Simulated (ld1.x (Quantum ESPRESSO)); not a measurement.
## What one change does to a pseudopotential (Po, TM)

```json
{
  "Element": "Po",
  "Generator": "ld1.x (Quantum ESPRESSO) 7.5",
  "Type": "norm-conserving Troullier–Martins (Kleinman–Bylander form)",
  "Functional": "PBE",
  "Relativity": "scalar-relativistic",
  "Frozen core": "[Xe] 4f14 5d10",
  "Valence charge": "6",
  "Reference configuration": "6s2 6p2 (charge +2)",
  "Partial waves": "6s (bound): rc 1.45 bohr; 6d channel at 0.35 Ry: rc 1.75 bohr; 6p (bound): rc 2.05 bohr",
  "Local potential": "the p channel",
  "Core correction": "none"
}
```

Change: wave 6s (bound): rc 1.45 bohr becomes 6s (bound): rc 1.78 bohr.

Cutoffs: the cutoffs (Ry, on a coarse ladder) from which the occupation-weighted sum of valence levels, in a spherical-Bessel basis at the reference potential, stays within 10 and 1 mRy of its value at 400 Ry; they do not see the model core or the augmentation charge, which bear on the density cutoff. Errors are all-electron minus pseudo energies relative to the spin-unpolarised reference configuration.

Task: How do hardness, ghosts and transferability respond?

Result: The potential gets softer (60 Ry and 160 Ry → 30 Ry and 55 Ry); both files keep a bound ghost (d); of the 7 tests that both files solve, the error grows in 0 and shrinks in 2 by more than 15 % and 0.3 meV (median size 52.7 → 45.9 meV). A larger radius leaves more room for a smooth pseudo-wave, so fewer plane waves are needed.

| quantity | base | changed |
| --- | --- | --- |
| cutoff, loose | 60 Ry | 30 Ry |
| cutoff, tight | 160 Ry | 55 Ry |
| loose cutoff by channel (10 mRy a level) | s 40 Ry, p 12 Ry | s 25 Ry, p 12 Ry |
| bound ghosts | d | d |
| error for 6s2 6p4, meV [ΔE -26.20 eV] | +39 | +37 |
| error for 6s2 6p3, meV [ΔE -17.00 eV] | +17 | +16 |
| error for 6s2 6p1, meV [ΔE 25.51 eV] | +8.5 | +5.9 |
| error for 6s2 6p0, meV [ΔE 60.11 eV] | +131 | +115 |
| error for 6s1 6p5, meV [ΔE -14.75 eV] | +80 | +70 |
| error for 6s0 6p6, meV [ΔE -2.97 eV] | +206 | +133 |
| error for 6s1 6p4, meV [ΔE -4.84 eV] | +53 | +46 |
| s: phases at 2.25 bohr within 0.05 rad from the reference energy up to (Ry; the scan ends near 5) | 0.7 | 0.8 |
| p: phases at 2.25 bohr within 0.05 rad from the reference energy up to (Ry; the scan ends near 5) | 2.8 | 2.8 |
| d: phases at 2.25 bohr within 0.05 rad from the reference energy up to (Ry; the scan ends near 5) | to the end of the scan | to the end of the scan |

 A true bound ghost makes a file unfit for plane-wave use even where its test errors are small: the radial tests pick states by their node count and pass the ghost by.

The phases are scanned on a grid, which can step over a narrow ghost, so a range of agreement may be shorter than given.

Timing: of two timed runs behind this, the shorter took 1.7 s of wall time and the longer 2.3 s, on one thread (processor not recorded).
